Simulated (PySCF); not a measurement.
Screening by computed properties: pick the candidate that meets the target.

Species are written as SMILES; each is one conformer at its optimised geometry, gas phase, non-relativistic unless stated; the electronic structure was computed with PySCF and density fitting.

The conformers computed, where there is a choice (atom-mapped SMILES and torsion angles):
- `[CH3:1][CH:2]([CH3:3])[C:4]1=[CH:5][SiH2:6][CH:7]=[C:8]1[F:9]`: C1–C2–C4–C5 21°
- `[CH3:1][C:2](=[O:3])[c:4]1[cH:5][p:6][cH:7][c:8]([CH3:9])[n:10]1`: C1–C2–C4–C5 180°
- `[CH2:1]=[CH:2][S:3][C:4]#[N:5]`: C1–C2–S3–C4 0°
- `[CH3:1][CH2:2][CH2:3][c:4]1[c:5]([C:6]([F:7])([F:8])[F:9])[c:10]1=[O:11]`: C1–C2–C3–C4 66°, C2–C3–C4–C5 135°, C4–C5–C6–F7 -169°
- `[CH3:1][O:2][Si@H:3]([CH3:4])[PH2:5]`: C1–O2–Si3–C4 158°, H–P5–Si3–O2 172°, H–P5–Si3–O2 -95°
- `[CH3:1][O:2][C:3](=[O:4])[C@@H:5]([SiH3:6])[C:7]#[C:8][SiH2:9][F:10]`: C1–O2–C3–O4 0°, O2–C3–C5–Si6 89°

(1) Wanted: dipole moment below 2 D (PBE0/pcSseg-1) and HOMO energy above -7.6 eV (PBE0/pcSseg-1), at GFN2-xTB geometries. Which candidate meets both?
A. `CC(=O)c1cpcc(C)n1`
B. `CP(C)(C)=S`
C. `CC(C)C1=C[SiH2]C=C1F`
D. `C#CC1=C(F)C(=O)OC1`

(2) Wanted: HOMO–LUMO gap between 6 eV and 7 eV (PBE0/pcSseg-1) and smallest rotational constant above 0.9 GHz (GFN2-xTB), at GFN2-xTB geometries. Which candidate meets both?
A. `CC(=O)C1=CP=CC(C)=N1`
B. `CO[Si@H](C)P`
C. `COC(=O)[C@@H]([SiH3])C#C[SiH2]F`
D. `C#CC1=C(F)C(=O)OC1`
E. `CCCc1c(C(F)(F)F)c1=O`
F. `C=CSC#N`
G. `CC(C)C1=C[SiH2]C=C1F`

Results:

(1) C. Computed values:
```
             species  dipole moment  HOMO energy
CC(C)C1=C[SiH2]C=C1F         1.28 D     -6.69 eV
   CC(=O)c1cpcc(C)n1         3.45 D     -7.23 eV
          CP(C)(C)=S         4.88 D     -6.32 eV
  C#CC1=C(F)C(=O)OC1         5.20 D     -7.90 eV
```

(2) F. Computed values:
| species | HOMO–LUMO gap | smallest rotational constant |
| --- | --- | --- |
| CC(=O)C1=CP=CC(C)=N1 | 4.79 eV | 0.617 GHz |
| CC(C)C1=C[SiH2]C=C1F | 5.28 eV | 0.783 GHz |
| C#CC1=C(F)C(=O)OC1 | 5.58 eV | 0.941 GHz |
| CCCc1c(C(F)(F)F)c1=O | 5.69 eV | 0.511 GHz |
| C=CSC#N | 6.70 eV | 2.377 GHz |
| COC(=O)[C@@H]([SiH3])C#C[SiH2]F | 7.13 eV | 0.337 GHz |
| CO[Si@H](C)P | 7.73 eV | 1.556 GHz |

Time and hardware: 8 timed runs behind this (PBE0/pcSseg-1 NMR shielding; inputs of 8 to 20 atoms) took 5.4 s to 2.2 min of wall time each (median 42 s), on one thread of Arm Neoverse N1 or Intel Xeon 6975P-C (where recorded). Some hosts were shared, so the times are rough.
